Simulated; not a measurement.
Neutral ruthenium, 44 electrons, occupied as [Kr] 4d6.75 5s1 6s0.25 (fractional occupations, a model configuration).

Method: scalar-relativistic Kohn-Sham, PBEsol, spin-polarised, spherical densities, point nucleus; open shells are filled with parallel spins first (spin-orbit coupling, left out, can overturn this in heavy ions); computed with a radial shooting solver on a logarithmic mesh with Libxc functionals.

Energy parts (Ry):
part                        energy
total                  -9056.93521
kinetic                 9365.10018
electron-nucleus      -21848.26663
Hartree                 3688.34122
exchange-correlation    -262.10998

Orbitals (lengths in bohr, moments of r in powers of bohr; <r^-3> diverges for s and p1/2; r(max) is where P^2 peaks):
1s up: occ. 1; eigenvalue (Ry) -1611.538; r(max) 0.02173; <r^2> 0.001511; <1/r> 45.86
1s down: occ. 1; eigenvalue (Ry) -1611.537; r(max) 0.02173; <r^2> 0.001511; <1/r> 45.86
2s up: occ. 1; eigenvalue (Ry) -231.8383; r(max) 0.1230; <r^2> 0.02503; <1/r> 10.36
2s down: occ. 1; eigenvalue (Ry) -231.8069; r(max) 0.1230; <r^2> 0.02503; <1/r> 10.36
2p up: occ. 3; eigenvalue (Ry) -207.6876; <r^-3> 2998; r(max) 0.09826; <r^2> 0.01970; <1/r> 10.05
2p down: occ. 3; eigenvalue (Ry) -207.6635; <r^-3> 2998; r(max) 0.09825; <r^2> 0.01970; <1/r> 10.05
3s up: occ. 1; eigenvalue (Ry) -40.91175; r(max) 0.3618; <r^2> 0.1859; <1/r> 3.592
3s down: occ. 1; eigenvalue (Ry) -40.89267; r(max) 0.3618; <r^2> 0.1859; <1/r> 3.592
3p up: occ. 3; eigenvalue (Ry) -32.97927; <r^-3> 514.5; r(max) 0.3550; <r^2> 0.1891; <1/r> 3.421
3p down: occ. 3; eigenvalue (Ry) -32.95796; <r^-3> 514.4; r(max) 0.3551; <r^2> 0.1890; <1/r> 3.421
3d up: occ. 5; eigenvalue (Ry) -20.20864; <r^-3> 69.34; r(max) 0.3009; <r^2> 0.1769; <1/r> 3.194
3d down: occ. 5; eigenvalue (Ry) -20.17786; <r^-3> 69.34; r(max) 0.3010; <r^2> 0.1767; <1/r> 3.194
4s up: occ. 1; eigenvalue (Ry) -5.79714; r(max) 0.9146; <r^2> 1.179; <1/r> 1.344
4s down: occ. 1; eigenvalue (Ry) -5.65085; r(max) 0.9124; <r^2> 1.171; <1/r> 1.350
4p up: occ. 3; eigenvalue (Ry) -3.59979; <r^-3> 78.57; r(max) 0.9832; <r^2> 1.463; <1/r> 1.197
4p down: occ. 3; eigenvalue (Ry) -3.44295; <r^-3> 79.54; r(max) 0.9802; <r^2> 1.452; <1/r> 1.203
4d up: occ. 5; eigenvalue (Ry) -0.56727; <r^-3> 5.429; r(max) 1.214; <r^2> 3.383; <1/r> 0.8226
4d down: occ. 1.75; eigenvalue (Ry) -0.39594; <r^-3> 5.443; r(max) 1.207; <r^2> 3.529; <1/r> 0.8199
5s up: occ. 1; eigenvalue (Ry) -0.43822; r(max) 2.636; <r^2> 11.40; <1/r> 0.4059
5s down: occ. 0; eigenvalue (Ry) -0.30619; r(max) 2.721; <r^2> 13.11; <1/r> 0.3818
5p up: occ. 0; eigenvalue (Ry) -0.14422; <r^-3> 3.731; r(max) 3.469; <r^2> 25.09; <1/r> 0.2830
6s up: occ. 0.25; eigenvalue (Ry) -0.05194; r(max) 10.70; <r^2> 153.1; <1/r> 0.1028

The highest occupied level is 6s up at -0.707 eV. The configuration is held as typed, so some empty levels lie below it. Spin moment in Bohr magnetons: 4.5. The density falls to 0.001 e/bohr^3 at r = 4.36 bohr. Summed over all electrons, <r^2> = 87.30 bohr^2, which gives a Langevin (diamagnetic) susceptibility term of -69.1 x 10^-6 cm^3/mol.

Timing: the calculation behind this needed 0.29 s (wall time) on one thread (processor not recorded).
